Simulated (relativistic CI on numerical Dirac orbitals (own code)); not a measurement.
**What each ingredient does to the levels of Ra⁵⁹⁺**

Base calculation: Dirac-Coulomb-Breit CI, KLI orbitals optimised for each configuration, model QED, unscaled Slater integrals.

Configuration list (outside the closed core [Ar]): 3d10.4s, 3d10.4p, 3d10.4d, 3d10.4f, 3d10.5s, 3d10.5p, 3d10.5d, 3d10.5f, 3d10.5g, 3d10.6s, 3d9.4s2, 3d10.6p, 3d10.6d, 3d10.6f, 3d9.4s.4p, 3d10.7s, 3d9.4s.4d, 3d10.8s, 3d9.4s.4f, 3d9.4s.5s, 3d9.4s.5p, 3d9.4s.5d, 3d9.4s.5f. Double excitations out of closed p, d and f shells are left out; levels of such configurations are missing from the list, as are those of other unlisted configurations, and high levels can miss mixing partners.

Variants: (1) P86 correlation estimate; (2) Breit term removed; (3) QED terms removed. Shifts of the energy above 3d10.4s 2S_1/2, in eV, for the lowest level and the first level of each name with at least 55 % of one term (blank where a level changes its place among those of its configuration and J or its character, or is not in the variant):

| Level | Base | Δ(1) | Δ(2) | Δ(3) |
| --- | --- | --- | --- | --- |
| 3d10.4s 2S_1/2 | 0.00 | 0.00 | 0.00 | 0.00 |
| 3d10.4p 2P°_1/2 | 134.61 | +0.08 | -2.39 | +2.66 |
| 3d10.4p 2P°_3/2 | 388.85 | +0.08 | +0.12 | +2.53 |
| 3d10.4d 2D_3/2 | 587.10 | +0.17 | +0.97 | +3.13 |
| 3d10.4d 2D_5/2 | 640.00 | +0.17 | +2.00 | +3.00 |
| 3d10.4f 2F°_5/2 | 848.58 | +0.60 | +2.59 | +3.12 |
| 3d10.4f 2F°_7/2 | 863.92 | +0.60 | +3.29 | +3.06 |
| 3d10.5s 2S_1/2 | 1605.08 | -0.20 | +2.04 | +1.59 |
| 3d10.5p 2P°_1/2 | 1671.17 | -0.16 | +0.96 | +2.85 |
| 3d10.5p 2P°_3/2 | 1791.97 | -0.16 | +2.07 | +2.78 |
| 3d10.5d 2D_3/2 | 1887.42 | -0.14 | +2.47 | +3.07 |
| 3d10.5d 2D_5/2 | 1913.32 | -0.14 | +3.00 | +3.01 |
| 3d10.5f 2F°_5/2 | 2006.61 | +0.58 | +3.31 | +3.06 |
| 3d10.5f 2F°_7/2 | 2015.25 | +0.58 | +3.60 | +3.04 |
| 3d10.5g 2G_7/2 | 2065.73 | +0.57 | +3.76 | +3.03 |
| 3d10.5g 2G_9/2 | 2069.49 | +0.57 | +3.83 | +3.02 |
| 3d9.4s2 2D_5/2 | 2411.60 | +1.54 | +1.90 | -3.20 |
| 3d10.6s 2S_1/2 | 2411.70 | -0.02 | +2.87 | +2.24 |
| 3d10.6p 2P°_1/2 | 2448.66 | -0.03 | +2.27 | +2.92 |
| 3d10.6p 2P°_3/2 | 2515.54 | -0.03 | +2.87 | +2.88 |
| 3d9.4s2 2D_3/2 | 2564.04 | +1.54 | +4.65 | -3.55 |
| 3d10.6d 2D_3/2 | 2568.71 | 0.00 | +3.09 | +3.04 |

At this charge energies of transitions that change n are usually good to better than 1 %, and those within a shell (Δn = 0) to a few per cent.

Ionisation energy from the two ground configurations alone: base 4038.65 eV; Breit term removed 4042.63 eV; QED terms removed 4041.71 eV. The NIST ASD value (semi-empirical) is 4040 eV.

LS names give the leading component of a level, which can be under half, so a name can repeat, a term be missing and a line seem to break the LS rules.

Run times: 4 timed runs behind this took 0.66 to 1.1 s of wall time each, on one thread of Arm Neoverse V2. The hosts were shared, so the times are rough.
